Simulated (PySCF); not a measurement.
# What settings do to a single point of [Bi(NCO)4]−

The sound run of [Bi(NCO)4]− (singlet; a saddle point, relaxed within its symmetry) uses PySCF 2.14.0, RKS BP86, Bi def2-SVP with ECP60, N def2-SVP, C def2-SVP, O def2-SVP; non-relativistic Hamiltonian with scalar-relativistic core potentials where named; density fitting; no spin-orbit coupling, grid (50, 194), threshold 1e-8 Eh and 55 cycles, at the relaxed geometry:

```xyz
13

Bi    0.0000    0.0000    0.0000
N     2.2787   -0.5844    0.0000
C     3.3952   -0.0951    0.0000
O     4.5155    0.3335    0.0000
N     0.5844    2.2787    0.0000
C     0.0951    3.3952    0.0000
O    -0.3335    4.5155    0.0000
N    -2.2787    0.5844    0.0000
C    -3.3952    0.0951    0.0000
O    -4.5155   -0.3335    0.0000
N    -0.5844   -2.2787    0.0000
C    -0.0951   -3.3952    0.0000
O     0.3335   -4.5155    0.0000
```

There Bi1 has a Mulliken charge of 1.07 e and the dipole about the centre of mass is 0.00 D. Each run below changes one thing and starts from free metal ions and neutral atoms unless it says otherwise; with 55 cycles, smearing, a level shift and second-order steps follow where DIIS fails, and their cycles count. Energy shifts count from the sound run.

```tsv
change	outcome	cycles	energy shift (eV)	largest force component (eV/Å)	charge on Bi1 (e)	dipole about the centre of mass (D)
spin (2S) set to 8, limit 87 cycles	not converged	34	–	–	–	–
start from a density of up to 30 smeared cycles (not counted)	converged	9	0.0000	0.00	1.07	0.00
charge changed by -3, spin kept, limit 57 cycles	refused	–	–	–	–	–
all coordinates × 1.05	converged	11	1.43	4.15	1.06	0.00
grid (99, 590)	converged	10	-0.0031	0.01	1.07	0.00
```

(1) How does the run with this change end: threshold 1e-06?

Forces carry noise of the integration grid, about 0.01 to 0.03 eV/Å.

## Answers

(1) outcome converged, cycles 9, energy shift (eV) 0.0000, largest force component (eV/Å) 0.00, charge on Bi1 (e) 1.07, dipole about the centre of mass (D) 0.00.

Cost: 7 of the runs behind this (PySCF; inputs of 13 atoms; 1 unconverged or failed) lasted 8.7 s to 2.4 min of wall time each (median 25 s), on 4 threads of Arm Neoverse V1. The hosts were shared with other jobs.
